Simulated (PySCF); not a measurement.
B(H)(Cl)2(MeCN) (C₂H₄BCl₂N), SMILES N#CC.B(Cl)Cl (of its parts, which are bonded in the computed structure), neutral, multiplicity 1. Atoms are numbered in the order given.

```xyz
10

B      0.7045     0.6118     0.0000
H      0.8139     1.8159     0.0000
Cl     1.3259    -0.1673    -1.5555
Cl     1.3259    -0.1673     1.5555
C     -3.3934    -0.2044     0.0000
C     -1.9746     0.0980     0.0000
N     -0.8487     0.3289     0.0000
H     -3.6461    -0.7898     0.8971
H     -3.9757     0.7292     0.0000
H     -3.6461    -0.7898    -0.8971
```
Charge 0, spin multiplicity 1.

Geometry: B3LYP-D3(BJ)/def2-SVP. The structure was generated by enumeration; whether it is a known compound was not checked.

These are M06-2X/def2-TZVP in PySCF values and carry that method's errors.

Gas-phase values at a fixed geometry.

```json
{
 "total_energy": "-1078.68319 hartree",
 "point_group": "Cs",
 "highest_occupied_level": "-8.86 eV",
 "lowest_empty_level": "-0.32 eV",
 "orbital_gap": "8.55 eV",
 "dipole_moment": "9.46 D",
 "quadrupole, principal values (traceless, Buckingham form, about the centre of nuclear charge)": "-14.10, -7.00, 21.10 D·Å",
 "mean_static_polarisability": "69.7 bohr³ (10.32 Å³)",
 "polarisability_principal_values": "53.6, 67.0, 88.4 bohr³"
}
```
